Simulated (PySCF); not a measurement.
Isomers of C6H9ClO2, mass 148.029 u with the commonest isotopes. Level of theory: PySCF 2.14.0, PBE0-D3(BJ)/def2-SVP geometry optimisation, gas phase. One conformer each, none proved a minimum here; rigid rotors.

Question: Order these by out-of-plane moment Σ m c² = (Ia + Ib − Ic)/2, smallest first.
A. `[CH2:1]=[C:2]([CH2:3][Cl:4])[O:5][C:6](=[O:7])[CH2:8][CH3:9]` with C1–C2–C3–Cl4 -115°, C1–C2–O5–C6 13°, C2–O5–C6–O7 -4°, O5–C6–C8–C9 -178°
B. `[CH3:1][CH2:2]/[C:3](=[CH:4]/[C:5](=[O:6])[Cl:7])[O:8][CH3:9]` with C1–C2–C3–C4 0°, C3–C4–C5–O6 0°, C2–C3–O8–C9 1°
C. `[CH3:1][CH:2]([CH3:3])/[CH:4]=[C:5](\[Cl:6])[O:7][CH:8]=[O:9]` with C1–C2–C4–C5 114°, C4–C5–O7–C8 109°, C5–O7–C8–O9 -3°

Answer: B (4.78 u·Å²), A (30.15 u·Å²), C (85.89 u·Å²).

Question: Order these by dipole moment, largest first.
A. `[CH3:1][CH2:2]/[C:3](=[CH:4]/[C:5](=[O:6])[Cl:7])[O:8][CH3:9]` with C1–C2–C3–C4 0°, C3–C4–C5–O6 0°, C2–C3–O8–C9 1°
B. `[CH3:1][CH:2]([CH3:3])/[CH:4]=[C:5](\[Cl:6])[O:7][CH:8]=[O:9]` with C1–C2–C4–C5 114°, C4–C5–O7–C8 109°, C5–O7–C8–O9 -3°
C. `[CH2:1]=[C:2]([CH2:3][Cl:4])[O:5][C:6](=[O:7])[CH2:8][CH3:9]` with C1–C2–C3–Cl4 -115°, C1–C2–O5–C6 13°, C2–O5–C6–O7 -4°, O5–C6–C8–C9 -178°

Answer: A (6.83 D), B (1.98 D), C (1.77 D).

Question: Order these by rotational constant C, smallest first.
A. `[CH2:1]=[C:2]([CH2:3][Cl:4])[O:5][C:6](=[O:7])[CH2:8][CH3:9]` with C1–C2–C3–Cl4 -115°, C1–C2–O5–C6 13°, C2–O5–C6–O7 -4°, O5–C6–C8–C9 -178°
B. `[CH3:1][CH:2]([CH3:3])/[CH:4]=[C:5](\[Cl:6])[O:7][CH:8]=[O:9]` with C1–C2–C4–C5 114°, C4–C5–O7–C8 109°, C5–O7–C8–O9 -3°
C. `[CH3:1][CH2:2]/[C:3](=[CH:4]/[C:5](=[O:6])[Cl:7])[O:8][CH3:9]` with C1–C2–C3–C4 0°, C3–C4–C5–O6 0°, C2–C3–O8–C9 1°

Answer: C (574.4 MHz), A (592.9 MHz), B (719.2 MHz).

```json
{"SMILES": "CC(C)/C=C(\\Cl)OC=O", "point group": "C1", "Ia (u·Å²)": "234.34", "Ib (u·Å²)": "640.15", "Ic (u·Å²)": "702.72", "κ": "-0.90", "μa (D)": "1.12", "μb (D)": "0.63", "μc (D)": "1.51"}
{"SMILES": "C=C(CCl)OC(=O)CC", "point group": "C1", "Ia (u·Å²)": "211.12", "Ib (u·Å²)": "701.60", "Ic (u·Å²)": "852.42", "κ": "-0.86", "μa (D)": "0.02", "μb (D)": "0.17", "μc (D)": "1.77"}
{"SMILES": "CC/C(=C/C(=O)Cl)OC", "point group": "–", "Ia (u·Å²)": "250.40", "Ib (u·Å²)": "638.92", "Ic (u·Å²)": "879.78", "κ": "-0.70", "μa (D)": "6.61", "μb (D)": "1.73", "μc (D)": "0.01"}
```

Cost: 3 timed runs behind this (PBE0-D3(BJ)/def2-SVP geometry optimisation; inputs of 18 atoms) took 2 to 3.3 min of wall time each, on one thread of Arm Neoverse V1 or Arm Neoverse V2 (where recorded). Some hosts were shared, so the times are rough.
